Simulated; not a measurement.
The gradient vanishes at this geometry of SiHCl3.

```xyz
5

Si     0.0000    -0.0890     0.0000
Cl     2.0991    -0.1589     0.0000
Cl     0.0000     1.9771     0.0000
Cl    -2.0991    -0.1589     0.0000
H      0.0000    -1.5703     0.0000
```
Charge 0, spin multiplicity 1.

Q: Is this stationary point a minimum or a saddle point for PBE0/def2-TZVP, restricted as run? Give the evidence from the Hessian.

A: First-order saddle, 385i cm⁻¹. Harmonic wavenumbers (cm⁻¹): 385i, 256, 259, 334, 434, 524, 566, 1117, 2202. The lowest imaginary mode moves mainly H5. Stepping along it and relaxing lowers the energy by 57.3 kcal/mol: the bonds are kept, in a shape that is tetrahedral (that point against this one: Cl–Si 2.03 against 2.07/2.10 Å; bond angles differing by up to 71°), and the point group is then C3v (minimum).
